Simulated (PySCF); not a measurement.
Bonds (- single, = double, # triple, : aromatic): C1-C2 1.522 Å, C2-B3 1.562 Å, B3-Cl4 1.750 Å, B3-Br5 1.918 Å. C1 carries H6, H7, H8; C2 carries H9, H10.

Geometry: PBE0-D3(BJ)/def2-SVP; GIAO shifts from PySCF, gas phase, non-relativistic, averaged over equivalent atoms.

At PBE0/6-31G (77 basis functions, 6 s wall time on 1 thread of an Arm Neoverse V2, shared host):
| atoms | δ (ppm) |
| --- | --- |
| C2 | 27.3 |
| C1 | 11.1 |
| B3 | 71.6 |
| Cl4 | 283.2 |
| Br5 | 372.7 |
| H9/H10 | 1.64 |
| H6/H7/H8 | 1.17 |

Referencing at the same level of theory: 13C (199.54 ppm), 1H (32.61 ppm) against TMS; 11B (113.16 ppm) vs BF3·OEt2; 35Cl (931.27 ppm) vs HCl; HBr for 79Br (2585.07 ppm).

Question: What do these become at PBE0/def2-TZVP?

Answer: 
```csv
atoms,δ at PBE0/def2-TZVP,change
C2,27.7,+0.4
C1,11.0,-0.1
B3,73.4,+1.8
Cl4,308.0,+24.8
Br5,444.1,+71.4
H9/H10,1.76,+0.12
H6/H7/H8,1.06,-0.11
```

References, each an isolated molecule treated in the same way: 13C (186.65 ppm) and 1H (31.48 ppm) against TMS; 11B (102.62 ppm) against BF3·OEt2; 35Cl (932.72 ppm) against HCl; HBr for 79Br (2605.68 ppm).

The largest change is at Br5 (bromine bonded to B). Cost: 208 basis functions, 19 s wall time on 1 thread of an Arm Neoverse V2, shared host.

Relativistic effects, spin–orbit coupling among them, are left out; they matter for Br and for the light atoms bonded to it. A carbon bonded to boron is broadened by the quadrupolar boron nucleus and is often missing from a measured spectrum.
